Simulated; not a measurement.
Th3+, configuration [Rn] 5f1. Method: Dirac Kohn-Sham, PBE, spin-unpolarised, spherical densities, point nucleus; open shells fill j = l - 1/2 first; computed with a radial shooting solver on a logarithmic mesh with Libxc functionals.

Normalised radial functions P(r) = r R(r) (large component), r in bohr:

```
   r/bohr * 5d5/2, o 6s1/2 (the largest magnitude, 1.19, reaches the edge; | marks zero, & curves that meet)
  0.00135                             * o
 0.001815                             * o
 0.002441                             * o
 0.003281                             *  o
 0.004377                             *  o
 0.005884                             *  o
 0.007911                             *  o
  0.01064                             * o
   0.0143                             *o
  0.01923                            o|*
  0.02585                          o  | *
  0.03475                         o   |  *
  0.04672                         o   |     *
  0.06282                            o|        *
  0.08446                             |   o     *
   0.1136                             |     o  *
   0.1514                             | *o
   0.2036                     *  o    |
   0.2738              *      o       |
   0.3681                   *         o
   0.4948                             |     *    o
   0.6653                             |         o           *
   0.8945                        o    |                          *
    1.203         o                   |                   *
    1.617        o                    |        *
    2.174                 o           |  *
    2.923                         o   *
    3.929                            o*
    5.283                             &
```

5d5/2: eigenvalue -105.53 eV, 2 radial nodes at r = 0.163, 0.449 bohr, <r> = 0.946 bohr, 90 % of the charge inside 1.38 bohr. 6s1/2: eigenvalue -64.792 eV, 5 radial nodes at r = 0.0160, 0.0655, 0.169, 0.372, 0.817 bohr, <r> = 1.55 bohr, 90 % of the charge inside 2.19 bohr.

The calculation behind this took 0.2 s of wall time on one thread (processor not recorded).
